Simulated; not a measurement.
Someone proposes this structure and relaxes it. [BHN]− (intended: bonds B1–N2, B1–H3), all coordinates scaled by 0.88.

```xyz
3

B     -0.0087    -0.0043    -0.0017
N      1.0959     0.0003     0.0122
H     -1.0872     0.0040    -0.0106
```
Charge -1, spin multiplicity 1.

Problem. Where does a relaxation with frozen-core CCSD(T)/def2-TZVPD, restricted as run take it?

Solution. After 6 energy evaluations the energy has fallen by 38.4 kcal/mol and the intended bonds are there. The end point (C∞v): minimum.

Final geometry:
```xyz
3

B     -0.0288     0.0000    -0.0003
N      1.2497    -0.0020     0.0131
H     -1.2209     0.0020    -0.0128
```

Bonds are judged by distance (1.2 times the sum of covalent radii, 1.32 for bridging hydrogen, 1.5 where pieces are held stiffly; atoms across a flat four-ring of two O, N, S or halogen bridges, and doubly bridged s-block atoms, are not joined).
